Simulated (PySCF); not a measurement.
Atomic charges against the basis set

Species: C5H4F2.
Geometry (PBE0-D3(BJ)/def2-SVP, Å), atoms numbered from 1 in this order:
```xyz
11
C5H4F2 angstrom
C      2.4028   -0.6923   -0.0631
C      1.2714   -0.2555   -0.0889
C     -0.0727    0.2158   -0.1214
C     -0.3139    1.5349   -0.1829
F     -1.5431    2.0240   -0.2087
C     -1.1882   -0.7908   -0.0732
F     -1.1060   -1.5485    1.0642
H      3.4053   -1.0774   -0.0330
H      0.4618    2.3040   -0.2278
H     -1.1187   -1.4653   -0.9437
H     -2.1597   -0.2744   -0.0970
```

PBE0 throughout (PySCF), one geometry, spherical d and f functions. Isolated species at its PBE0-D3(BJ)/def2-SVP geometry (one conformer only). The first 7 of 10 kinds of atom are listed.

Mulliken charges (e):

```csv
basis,functions,C1,C2,C3,C4,F5,C6,F7
STO-3G,39,-0.137,-0.044,-0.057,+0.041,-0.051,-0.037,-0.103
6-31G,71,-0.466,+0.057,-0.022,+0.178,-0.295,+0.007,-0.328
pcSseg-0,71,-0.271,-0.060,-0.326,+0.280,-0.337,+0.062,-0.378
6-31G*,106,-0.538,+0.289,-0.137,+0.179,-0.279,+0.021,-0.328
cc-pVDZ,118,-0.440,+0.544,-0.417,+0.253,-0.149,+0.294,-0.231
def2-SVP,118,-0.395,+0.323,-0.282,+0.244,-0.186,+0.370,-0.267
aug-cc-pVDZ,197,+0.611,-0.058,+0.240,+1.059,-0.528,+0.626,-0.436
"6-311+G(2d,p)",213,-1.139,+1.277,+0.093,-0.128,-0.249,-0.247,-0.236
def2-TZVP,241,-0.107,+0.033,-0.199,+0.099,-0.170,-0.003,-0.215
cc-pVTZ,266,-0.249,+0.057,-0.090,+0.100,-0.145,+0.143,-0.216
IGLO-III,285,-0.145,-0.128,+0.140,+0.096,-0.218,-0.034,-0.255
pcSseg-2,308,-0.143,-0.002,-0.067,+0.234,-0.241,+0.300,-0.290
```

IAO charges (e):

| basis | functions | C1 | C2 | C3 | C4 | F5 | C6 | F7 |
| --- | --- | --- | --- | --- | --- | --- | --- | --- |
| STO-3G | 39 | -0.161 | -0.042 | -0.113 | +0.047 | -0.066 | -0.090 | -0.131 |
| 6-31G | 71 | -0.210 | -0.032 | -0.071 | +0.137 | -0.232 | +0.003 | -0.296 |
| pcSseg-0 | 71 | -0.201 | -0.033 | -0.093 | +0.149 | -0.222 | +0.011 | -0.287 |
| 6-31G* | 106 | -0.212 | -0.033 | -0.087 | +0.175 | -0.239 | +0.045 | -0.304 |
| cc-pVDZ | 118 | -0.221 | -0.030 | -0.084 | +0.172 | -0.239 | +0.043 | -0.306 |
| def2-SVP | 118 | -0.212 | -0.029 | -0.085 | +0.176 | -0.240 | +0.048 | -0.308 |
| aug-cc-pVDZ | 197 | -0.228 | -0.028 | -0.078 | +0.174 | -0.252 | +0.041 | -0.322 |
| 6-311+G(2d,p) | 213 | -0.228 | -0.028 | -0.080 | +0.175 | -0.253 | +0.040 | -0.323 |
| def2-TZVP | 241 | -0.229 | -0.028 | -0.081 | +0.178 | -0.252 | +0.044 | -0.321 |
| cc-pVTZ | 266 | -0.229 | -0.028 | -0.081 | +0.177 | -0.250 | +0.043 | -0.319 |
| IGLO-III | 285 | -0.229 | -0.028 | -0.080 | +0.176 | -0.253 | +0.041 | -0.323 |
| pcSseg-2 | 308 | -0.228 | -0.028 | -0.081 | +0.178 | -0.253 | +0.043 | -0.322 |

Hirshfeld charges (e):

| basis | functions | C1 | C2 | C3 | C4 | F5 | C6 | F7 |
| --- | --- | --- | --- | --- | --- | --- | --- | --- |
| STO-3G | 39 | -0.099 | -0.065 | -0.030 | +0.055 | -0.003 | +0.073 | -0.075 |
| 6-31G | 71 | -0.105 | -0.054 | -0.014 | +0.061 | -0.069 | +0.041 | -0.129 |
| pcSseg-0 | 71 | -0.099 | -0.057 | -0.019 | +0.065 | -0.057 | +0.035 | -0.122 |
| 6-31G* | 106 | -0.111 | -0.056 | -0.019 | +0.064 | -0.057 | +0.037 | -0.118 |
| cc-pVDZ | 118 | -0.107 | -0.053 | -0.024 | +0.061 | -0.046 | +0.024 | -0.106 |
| def2-SVP | 118 | -0.105 | -0.051 | -0.023 | +0.065 | -0.053 | +0.025 | -0.113 |
| aug-cc-pVDZ | 197 | -0.102 | -0.051 | -0.030 | +0.067 | -0.061 | +0.019 | -0.115 |
| 6-311+G(2d,p) | 213 | -0.101 | -0.055 | -0.033 | +0.070 | -0.064 | +0.025 | -0.118 |
| def2-TZVP | 241 | -0.104 | -0.052 | -0.028 | +0.068 | -0.061 | +0.021 | -0.115 |
| cc-pVTZ | 266 | -0.106 | -0.051 | -0.026 | +0.066 | -0.056 | +0.020 | -0.112 |
| IGLO-III | 285 | -0.102 | -0.052 | -0.029 | +0.068 | -0.061 | +0.018 | -0.115 |
| pcSseg-2 | 308 | -0.103 | -0.050 | -0.027 | +0.068 | -0.062 | +0.018 | -0.116 |

ESP-fitted charges (e):

| basis | functions | C1 | C2 | C3 | C4 | F5 | C6 | F7 |
| --- | --- | --- | --- | --- | --- | --- | --- | --- |
| STO-3G | 39 | -0.222 | -0.104 | +0.059 | -0.043 | -0.014 | +0.037 | -0.100 |
| 6-31G | 71 | -0.335 | -0.057 | -0.018 | +0.007 | -0.151 | +0.328 | -0.278 |
| pcSseg-0 | 71 | -0.321 | -0.090 | -0.025 | -0.001 | -0.145 | +0.323 | -0.279 |
| 6-31G* | 106 | -0.336 | -0.094 | +0.105 | -0.105 | -0.074 | +0.088 | -0.186 |
| cc-pVDZ | 118 | -0.323 | -0.110 | +0.086 | -0.091 | -0.081 | +0.155 | -0.201 |
| def2-SVP | 118 | -0.327 | -0.092 | +0.040 | -0.052 | -0.099 | +0.215 | -0.220 |
| aug-cc-pVDZ | 197 | -0.370 | -0.071 | +0.065 | -0.086 | -0.097 | +0.215 | -0.227 |
| 6-311+G(2d,p) | 213 | -0.377 | -0.075 | +0.089 | -0.105 | -0.096 | +0.186 | -0.227 |
| def2-TZVP | 241 | -0.382 | -0.067 | +0.084 | -0.100 | -0.090 | +0.172 | -0.214 |
| cc-pVTZ | 266 | -0.368 | -0.085 | +0.107 | -0.110 | -0.084 | +0.140 | -0.203 |
| IGLO-III | 285 | -0.377 | -0.068 | +0.084 | -0.099 | -0.093 | +0.176 | -0.220 |
| pcSseg-2 | 308 | -0.379 | -0.064 | +0.062 | -0.080 | -0.102 | +0.222 | -0.233 |

Problem. Which scheme is steadiest as the basis changes?

Solution. Largest range over the bases for any column: Hirshfeld 0.07 e, IAO 0.19 e, ESP-fitted 0.29 e, Mulliken 1.75 e. Hirshfeld charges move least and Mulliken charges most, counted in e. Without the minimal STO-3G basis the ranges are Hirshfeld 0.02, IAO 0.04, ESP-fitted 0.24, Mulliken 1.75 e.

Problem. How much do the charges still move between the two largest bases, IGLO-III and pcSseg-2?

Solution. At most, over all atoms: Mulliken 0.333 e, IAO 0.002 e, Hirshfeld 0.002 e, ESP-fitted 0.046 e.

Problem. What do the same runs give for the total energy, the frontier levels and the dipole moment?

Solution. 
```csv
basis,energy (Eh),HOMO (eV),LUMO (eV),μ (D)
STO-3G,-386.8665,-4.54,2.21,1.20
6-31G,-391.9926,-7.06,-0.81,2.08
pcSseg-0,-391.2048,-7.34,-1.06,2.16
6-31G*,-392.0766,-6.86,-0.64,1.73
cc-pVDZ,-392.1114,-7.03,-0.83,1.71
def2-SVP,-391.7970,-7.13,-0.94,1.77
aug-cc-pVDZ,-392.1411,-7.23,-1.16,1.77
"6-311+G(2d,p)",-392.2127,-7.26,-1.18,1.81
def2-TZVP,-392.2505,-7.21,-1.08,1.74
cc-pVTZ,-392.2333,-7.17,-1.02,1.72
IGLO-III,-392.2565,-7.24,-1.15,1.77
pcSseg-2,-392.2489,-7.25,-1.15,1.81
```

The dipole is fixed by the density alone, so its range of 0.96 D shows that the density itself changes with the basis, not only its division among atoms.

Time and hardware: 12 timed runs behind this (inputs of 11 atoms) took 3.1 to 31 s of wall time each (median 10 s), on one thread of Arm Neoverse V1 or Intel Xeon 6975P-C. For example: PBE0/STO-3G NMR shielding, 3.1 s; PBE0/6-31G NMR shielding, 5.6 s; PBE0/def2-SVP NMR shielding, 6.3 s; PBE0/6-311+G(2d,p) NMR shielding, 15 s; PBE0/cc-pVTZ NMR shielding, 22 s; PBE0/pcSseg-2 NMR shielding, 31 s. Each time covers all that its run computed. The hosts were shared with other jobs, which can slow a run.
